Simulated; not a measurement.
# Nudged elastic band run: CH₇GaN₂O

input.yaml

```yaml
crystal:
  periodic: [false, false, false]
  atoms:
    - { symbol: "N", position_ang: [-1.838019, 0.9525, 0.962848] }
    - { symbol: C, position_ang: [-1.083141, -0.297857, 0.858641] }
    - { symbol: Ga, position_ang: [0.52455, -0.176022, -0.293821] }
    - { symbol: "N", position_ang: [1.792194, -1.376612, -0.800241] }
    - { symbol: O, position_ang: [0.706515, 1.496027, -0.94153] }
    - { symbol: H, position_ang: [-1.223236, 1.694506, 1.300376] }
    - { symbol: H, position_ang: [-2.110692, 1.264847, 0.029825] }
    - { symbol: H, position_ang: [-0.787418, -0.62974, 1.869405] }
    - { symbol: H, position_ang: [-1.748551, -1.095963, 0.48555] }
    - { symbol: H, position_ang: [2.573612, -1.171712, -1.413895] }
    - { symbol: H, position_ang: [1.796192, -2.349633, -0.515505] }
    - { symbol: H, position_ang: [1.474995, 1.634559, -1.507654] }
basis:
  gaussian: { orbitals: def2-SVP }
hamiltonian:
  xc: r2scan
neb:
  order_check: false
  images: 7
  f_tol: 0.03
  max_iterations: 45
  final_atoms:
    - { symbol: "N", position_ang: [-1.26671982, -0.53125466, 1.35666542] }
    - { symbol: C, position_ang: [-1.22043252, 0.46402436, 0.28300242] }
    - { symbol: Ga, position_ang: [0.48644573, 0.30090475, -0.66996108] }
    - { symbol: "N", position_ang: [1.65620367, -1.0293787, -0.27183564] }
    - { symbol: O, position_ang: [0.94625163, 1.51764913, -1.90675692] }
    - { symbol: H, position_ang: [-0.59923418, -0.28625566, 2.08811638] }
    - { symbol: H, position_ang: [-2.18149439, -0.52536479, 1.8112425] }
    - { symbol: H, position_ang: [-1.99894506, 0.22440101, -0.46389469] }
    - { symbol: H, position_ang: [-1.4109726, 1.51669448, 0.5844895] }
    - { symbol: H, position_ang: [2.51482917, -1.25187435, -0.76252255] }
    - { symbol: H, position_ang: [1.36071096, -1.79585094, 0.32473912] }
    - { symbol: H, position_ang: [1.79035841, 1.34120536, -2.33928544] }
  initial_path:
    images:
      - { positions_ang: [[-1.838019, 0.9525, 0.962848], [-1.083141, -0.297857, 0.858641], [0.52455, -0.176022, -0.293821], [1.792194, -1.376612, -0.800241], [0.706515, 1.496027, -0.94153], [-1.223236, 1.694506, 1.300376], [-2.110692, 1.264847, 0.029825], [-0.787418, -0.62974, 1.869405], [-1.748551, -1.095963, 0.48555], [2.573612, -1.171712, -1.413895], [1.796192, -2.349633, -0.515505], [1.474995, 1.634559, -1.507654]] }
      - { positions_ang: [[-1.77282241, 0.84450045, 0.74199655], [-0.98531373, -0.20487049, 0.9097161], [0.72584403, -0.09644697, -0.23151625], [1.69302866, -1.35658489, -0.84759179], [0.98681702, 1.45465967, -0.62463442], [-1.2161177, 1.33010969, 0.74937775], [-2.20398019, 0.96149548, 0.06225581], [-0.76131895, -0.28606445, 1.89092235], [-1.55058261, -1.05711689, 0.71428905], [2.17224652, -1.05272809, -1.49434494], [1.4999022, -2.27948653, -0.59694335], [1.48929817, 1.68743303, -1.23952784]] }
      - { positions_ang: [[-1.70762583, 0.7365009, 0.52114509], [-0.88748647, -0.11188397, 0.9607912], [0.92713807, -0.01687194, -0.1692115], [1.59386333, -1.33655779, -0.89494257], [1.26711903, 1.41329235, -0.30773884], [-1.2089994, 0.96571337, 0.19837949], [-2.29726839, 0.65814396, 0.09468661], [-0.73521991, 0.0576111, 1.91243969], [-1.35261422, -1.01827079, 0.9430281], [1.77088103, -0.93374419, -1.57479488], [1.20361241, -2.20934007, -0.6783817], [1.50360134, 1.74030706, -0.97140169]] }
      - { positions_ang: [[-1.64242924, 0.62850135, 0.30029364], [-0.7896592, -0.01889746, 1.0118663], [1.1284321, 0.06270309, -0.10690675], [1.49469799, -1.31653068, -0.94229336], [1.54742105, 1.37192502, 0.00915674], [-1.2018811, 0.60131706, -0.35261876], [-2.39055658, 0.35479244, 0.12711742], [-0.70912086, 0.40128665, 1.93395704], [-1.15464583, -0.97942468, 1.17176715], [1.36951555, -0.81476028, -1.65524483], [0.90732261, -2.1391936, -0.75982006], [1.51790451, 1.79318109, -0.70327553]] }
      - { positions_ang: [[-1.57723265, 0.5205018, 0.07944219], [-0.69183194, 0.07408906, 1.0629414], [1.32972614, 0.14227812, -0.04460199], [1.39553265, -1.29650358, -0.98964415], [1.82772306, 1.33055769, 0.32605232], [-1.1947628, 0.23692075, -0.90361702], [-2.48384477, 0.05144092, 0.15954822], [-0.68302181, 0.7449622, 1.95547438], [-0.95667744, -0.94057857, 1.40050621], [0.96815007, -0.69577638, -1.73569477], [0.61103282, -2.06904714, -0.84125841], [1.53220768, 1.84605513, -0.43514938]] }
      - { positions_ang: [[-1.49960445, 0.25756268, 0.398748], [-0.82398208, 0.17157288, 0.86795665], [1.11890604, 0.18193478, -0.20094177], [1.46070041, -1.22972236, -0.81019202], [1.60735521, 1.37733055, -0.23214999], [-1.04588065, 0.10612664, -0.15568367], [-2.40825718, -0.0927605, 0.57247179], [-1.01200263, 0.6148219, 1.35063211], [-1.07025123, -0.32626031, 1.19650203], [1.35481984, -0.83480087, -1.49240171], [0.79845235, -2.00074809, -0.54975903], [1.59674536, 1.71984268, -0.9111834]] }
      - { positions_ang: [[-1.42197624, -0.00537643, 0.71805381], [-0.95613223, 0.26905671, 0.67297191], [0.90808594, 0.22159144, -0.35728154], [1.52586816, -1.16294114, -0.6307399], [1.38698735, 1.42410341, -0.7903523], [-0.89699849, -0.02466746, 0.59224968], [-2.33266958, -0.23696193, 0.98539536], [-1.34098344, 0.4846816, 0.74578985], [-1.18382502, 0.28805796, 0.99249785], [1.74148962, -0.97382537, -1.24910866], [0.98587189, -1.93244904, -0.25825964], [1.66128304, 1.59363024, -1.38721741]] }
      - { positions_ang: [[-1.34434803, -0.26831555, 1.03735961], [-1.08828237, 0.36654054, 0.47798716], [0.69726583, 0.2612481, -0.51362131], [1.59103591, -1.09615992, -0.45128777], [1.16661949, 1.47087627, -1.34855461], [-0.74811633, -0.15546156, 1.34018303], [-2.25708199, -0.38116336, 1.39831893], [-1.66996425, 0.35454131, 0.14094758], [-1.29739881, 0.90237622, 0.78849367], [2.1281594, -1.11284986, -1.0058156], [1.17329143, -1.86414999, 0.03323974], [1.72582072, 1.4674178, -1.86325143]] }
      - { positions_ang: [[-1.26671982, -0.53125466, 1.35666542], [-1.22043252, 0.46402436, 0.28300242], [0.48644573, 0.30090475, -0.66996108], [1.65620367, -1.0293787, -0.27183564], [0.94625163, 1.51764913, -1.90675692], [-0.59923418, -0.28625566, 2.08811638], [-2.18149439, -0.52536479, 1.8112425], [-1.99894506, 0.22440101, -0.46389469], [-1.4109726, 1.51669448, 0.5844895], [2.51482917, -1.25187435, -0.76252255], [1.36071096, -1.79585094, 0.32473912], [1.79035841, 1.34120536, -2.33928544]] }
```

Launched with:

```bash
$ dft run input.yaml --threads 2 --pin off --max-ram 3072MiB --backend cpu --events-out ev --progress --plain --runs-dir out
```

Output, in part (warnings, iteration lines):

```
NEB end point (image 0): max|allowed force component| = 1.268e-2 eV/Å (the criterion of neb.relax_end_points is 1.000e-2)
WARN: NEB end point (image 8): max|allowed force component| = 3.102e-2 eV/Å (the criterion of neb.relax_end_points is 1.000e-2). That is over neb.f_tol: it is no minimum, so the barrier can be far off. Relax it first
NEB iter   1: max|band force component| = 8.275e2 eV/Å  barrier→ = 401.9890 eV  barrier← = 401.9920 eV  Δτ_max = 0.2000 Å  (451 SCF iters)
NEB iter   2: max|band force component| = 1.982e2 eV/Å  barrier→ = 111.1031 eV  barrier← = 111.1062 eV  Δτ_max = 0.1991 Å  (278 SCF iters)
NEB iter   3: max|band force component| = 1.196e2 eV/Å  barrier→ = 73.6010 eV  barrier← = 73.6040 eV  Δτ_max = 0.1950 Å  (248 SCF iters)
NEB iter   4: max|band force component| = 5.447e1 eV/Å  barrier→ = 36.6246 eV  barrier← = 36.6277 eV  Δτ_max = 0.1959 Å  (245 SCF iters)
NEB iter   5: max|band force component| = 2.869e1 eV/Å  barrier→ = 21.0906 eV  barrier← = 21.0936 eV  Δτ_max = 0.1998 Å  (244 SCF iters)
NEB iter   6: max|band force component| = 1.545e1 eV/Å  barrier→ = 12.9580 eV  barrier← = 12.9610 eV  Δτ_max = 0.2000 Å  (246 SCF iters)
NEB iter   7: max|band force component| = 8.791e0 eV/Å  barrier→ = 9.3645 eV  barrier← = 9.3675 eV  Δτ_max = 0.1982 Å  (239 SCF iters)
NEB iter   8: max|band force component| = 5.281e0 eV/Å  barrier→ = 7.5056 eV  barrier← = 7.5086 eV  Δτ_max = 0.1941 Å  (222 SCF iters)
NEB iter   9: max|band force component| = 2.593e0 eV/Å  barrier→ = 6.5727 eV  barrier← = 6.5758 eV  Δτ_max = 0.1991 Å  (232 SCF iters)
NEB iter  10: max|band force component| = 2.894e0 eV/Å  barrier→ = 5.5969 eV  barrier← = 5.5999 eV  Δτ_max = 0.0998 Å  (226 SCF iters)
NEB iter  11: max|band force component| = 2.731e0 eV/Å  barrier→ = 4.9950 eV  barrier← = 4.9980 eV  Δτ_max = 0.1014 Å  (221 SCF iters)
NEB iter  12: max|band force component| = 2.865e0 eV/Å  barrier→ = 4.4010 eV  barrier← = 4.4040 eV  Δτ_max = 0.0991 Å  (219 SCF iters)
NEB iter  13: max|band force component| = 2.985e0 eV/Å  barrier→ = 3.9619 eV  barrier← = 3.9649 eV  Δτ_max = 0.1999 Å  (215 SCF iters)
NEB iter  14: max|band force component| = 4.507e0 eV/Å  barrier→ = 2.9742 eV  barrier← = 2.9772 eV  Δτ_max = 0.0992 Å  (220 SCF iters)
NEB iter  15: max|band force component| = 2.712e0 eV/Å  barrier→ = 2.2864 eV  barrier← = 2.2895 eV  Δτ_max = 0.1667 Å  (215 SCF iters)
NEB iter  16: max|band force component| = 3.336e0 eV/Å  barrier→ = 1.5236 eV  barrier← = 1.5267 eV  Δτ_max = 0.1538 Å  (216 SCF iters)
NEB iter  17: max|band force component| = 1.811e0 eV/Å  barrier→ = 0.7462 eV  barrier← = 0.7493 eV  Δτ_max = 0.2000 Å  (208 SCF iters)
NEB iter  18: max|band force component| = 1.214e0 eV/Å  barrier→ = 0.2480 eV  barrier← = 0.2510 eV  Δτ_max = 0.1960 Å  (221 SCF iters)
NEB iter  19: max|band force component| = 4.309e-1 eV/Å  barrier→ = 0.1246 eV  barrier← = 0.1276 eV  CI = image 6  Δτ_max = 0.2000 Å  (221 SCF iters)
NEB iter  20: max|band force component| = 1.815e0 eV/Å  barrier→ = 0.3685 eV  barrier← = 0.3715 eV  CI = image 6  Δτ_max = 0.1002 Å  (208 SCF iters)
NEB iter  21: max|band force component| = 9.389e-1 eV/Å  barrier→ = 0.1902 eV  barrier← = 0.1933 eV  CI = image 6  Δτ_max = 0.1995 Å  (210 SCF iters)
NEB iter  22: max|band force component| = 1.904e0 eV/Å  barrier→ = 0.2585 eV  barrier← = 0.2616 eV  CI = image 6  Δτ_max = 0.1961 Å  (208 SCF iters)
NEB iter  23: max|band force component| = 2.133e0 eV/Å  barrier→ = 0.2430 eV  barrier← = 0.2460 eV  CI = image 6  Δτ_max = 0.1987 Å  (209 SCF iters)
NEB iter  24: max|band force component| = 1.888e0 eV/Å  barrier→ = 0.3847 eV  barrier← = 0.3877 eV  CI = image 7  Δτ_max = 0.2000 Å  (206 SCF iters)
NEB iter  25: max|band force component| = 8.146e-1 eV/Å  barrier→ = 0.1283 eV  barrier← = 0.1313 eV  CI = image 7  Δτ_max = 0.1767 Å  (217 SCF iters)
NEB iter  26: max|band force component| = 1.534e0 eV/Å  barrier→ = 0.0869 eV  barrier← = 0.0899 eV  CI = image 3  Δτ_max = 0.0927 Å  (207 SCF iters)
NEB iter  27: max|band force component| = 1.559e0 eV/Å  barrier→ = 0.1833 eV  barrier← = 0.1864 eV  CI = image 7  Δτ_max = 0.1820 Å  (211 SCF iters)
NEB iter  28: max|band force component| = 1.545e0 eV/Å  barrier→ = 0.2223 eV  barrier← = 0.2254 eV  CI = image 7  Δτ_max = 0.2000 Å  (216 SCF iters)
NEB iter  29: max|band force component| = 1.347e0 eV/Å  barrier→ = 0.2627 eV  barrier← = 0.2657 eV  CI = image 7  Δτ_max = 0.2000 Å  (212 SCF iters)
NEB iter  30: max|band force component| = 1.535e0 eV/Å  barrier→ = 0.3052 eV  barrier← = 0.3083 eV  CI = image 7  Δτ_max = 0.2000 Å  (208 SCF iters)
NEB iter  31: max|band force component| = 1.626e0 eV/Å  barrier→ = 0.3450 eV  barrier← = 0.3480 eV  CI = image 7  Δτ_max = 0.2000 Å  (206 SCF iters)
NEB iter  32: max|band force component| = 1.882e0 eV/Å  barrier→ = 0.3928 eV  barrier← = 0.3958 eV  CI = image 7  Δτ_max = 0.2000 Å  (213 SCF iters)
NEB iter  33: max|band force component| = 4.510e0 eV/Å  barrier→ = 0.6763 eV  barrier← = 0.6794 eV  CI = image 5  Δτ_max = 0.2000 Å  (223 SCF iters)
NEB iter  34: max|band force component| = 2.130e0 eV/Å  barrier→ = 0.3255 eV  barrier← = 0.3286 eV  CI = image 5  Δτ_max = 0.2000 Å  (223 SCF iters)
NEB iter  35: max|band force component| = 1.360e0 eV/Å  barrier→ = 0.3248 eV  barrier← = 0.3279 eV  CI = image 7  Δτ_max = 0.1862 Å  (213 SCF iters)
NEB iter  36: max|band force component| = 1.583e0 eV/Å  barrier→ = 0.3460 eV  barrier← = 0.3490 eV  CI = image 5  Δτ_max = 0.2000 Å  (216 SCF iters)
NEB iter  37: max|band force component| = 1.672e0 eV/Å  barrier→ = 0.2901 eV  barrier← = 0.2931 eV  CI = image 5  Δτ_max = 0.2000 Å  (212 SCF iters)
NEB iter  38: max|band force component| = 1.620e0 eV/Å  barrier→ = 0.2489 eV  barrier← = 0.2520 eV  CI = image 5  Δτ_max = 0.2000 Å  (213 SCF iters)
NEB iter  39: max|band force component| = 1.648e0 eV/Å  barrier→ = 0.2395 eV  barrier← = 0.2425 eV  CI = image 5  Δτ_max = 0.2000 Å  (214 SCF iters)
NEB iter  40: max|band force component| = 1.966e0 eV/Å  barrier→ = 0.3088 eV  barrier← = 0.3119 eV  CI = image 5  Δτ_max = 0.2000 Å  (209 SCF iters)
NEB iter  41: max|band force component| = 2.480e0 eV/Å  barrier→ = 0.4022 eV  barrier← = 0.4052 eV  CI = image 5  Δτ_max = 0.2000 Å  (215 SCF iters)
NEB iter  42: max|band force component| = 3.618e0 eV/Å  barrier→ = 0.7960 eV  barrier← = 0.7991 eV  CI = image 5  Δτ_max = 0.1994 Å  (211 SCF iters)
NEB iter  43: max|band force component| = 5.953e0 eV/Å  barrier→ = 1.8561 eV  barrier← = 1.8592 eV  CI = image 5  Δτ_max = 0.2000 Å  (219 SCF iters)
NEB iter  44: max|band force component| = 6.721e0 eV/Å  barrier→ = 2.1534 eV  barrier← = 2.1565 eV  CI = image 5  Δτ_max = 0.2000 Å  (205 SCF iters)
NEB iter  45: max|band force component| = 6.636e0 eV/Å  barrier→ = 2.2604 eV  barrier← = 2.2635 eV  CI = image 5  Δτ_max = 0.1991 Å  (203 SCF iters)
Error: NEB band did not converge after 45 iterations: max|band force component| = 6.64e0 eV/Å (threshold 3.0e-2); raise `neb.max_iterations` in a new run, which can start from the last band evaluated (`neb.initial_path`, with `crystal.atoms` and `neb.final_atoms` set to its first and last images), …
```

The run ended unconverged. The band didn't meet its force threshold, so its energies are provisional: the largest band force was still 6.64 eV/Å, and over the last iterations the top moved between 1.86 and 2.26 eV. Neighbouring images lie up to 1.8 Å apart, so the band is torn or far too coarse.

Final band (atoms are numbered from 1 in the order of the input):

```json
{"image": "0", "path coordinate (Å)": "0.00", "energy (kJ/mol)": "0.0", "dihedral N1–C2–Ga3–N4 (°)": "-179"}
{"image": "1", "path coordinate (Å)": "1.80", "energy (kJ/mol)": "1.7", "dihedral N1–C2–Ga3–N4 (°)": "-132"}
{"image": "2", "path coordinate (Å)": "3.60", "energy (kJ/mol)": "10.7", "dihedral N1–C2–Ga3–N4 (°)": "-96"}
{"image": "3", "path coordinate (Å)": "5.40", "energy (kJ/mol)": "9.3", "dihedral N1–C2–Ga3–N4 (°)": "-114"}
{"image": "4", "path coordinate (Å)": "7.19", "energy (kJ/mol)": "6.6", "dihedral N1–C2–Ga3–N4 (°)": "-70"}
{"image": "5", "path coordinate (Å)": "8.99", "energy (kJ/mol)": "218.1", "dihedral N1–C2–Ga3–N4 (°)": "-48"}
{"image": "6", "path coordinate (Å)": "10.63", "energy (kJ/mol)": "10.0", "dihedral N1–C2–Ga3–N4 (°)": "-89"}
{"image": "7", "path coordinate (Å)": "12.34", "energy (kJ/mol)": "16.4", "dihedral N1–C2–Ga3–N4 (°)": "-31"}
{"image": "8", "path coordinate (Å)": "14.05", "energy (kJ/mol)": "-0.3", "dihedral N1–C2–Ga3–N4 (°)": "5"}
```

Time of the run: 25 min on 2 threads of Arm Neoverse V1, with other jobs on the host, peak memory 0.31 GiB.
